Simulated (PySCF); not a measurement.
H2BFSe, singlet, geometry from GFN2-xTB.

PySCF was given this input:
```python
from pyscf import gto, scf, dft, solvent

mol = gto.Mole()
mol.atom = '''
    B    -0.47773658   -0.88932171    0.68883713
    F     0.47836115   -1.56361938    1.28189972
    H    -1.58813161   -1.20366501    0.88176931
    Se    0.02844956    0.55190639   -0.44187661
    H    -1.29572082    0.95803059   -0.83924780
'''
mol.basis = '6-31g'
mol.verbose = 3
mol.build()

mf = dft.RKS(mol)
mf.xc = 'pbe0'
mf = mf.PCM()
mf.with_solvent.method = 'IEF-PCM'
mf.with_solvent.eps = 32.613
mf.with_solvent.vdw_scale = 1.1
mf.kernel()
```

**Question.** What does this run give for the dipole moment, Mulliken (on the basis functions themselves) charges in atom order, HOMO-LUMO gap, total energy, nuclear repulsion energy?

**Answer.** 
```
Item                                                                                                        Result
------------------------------------------------------------------  ----------------------------------------------
dipole moment                                                                                               2.47 D
Mulliken (on the basis functions themselves) charges in atom order  B1 0.24, F2 -0.31, H3 0.00, Se4 -0.01, H5 0.07
HOMO-LUMO gap                                                                                              7.22 eV
total energy                                                                                         -2526.6906 Eh
nuclear repulsion energy                                                                               150.1162 Eh
```

**Question.** Roughly what does it cost on one core?

**Answer.** around 11 core-seconds (rough).
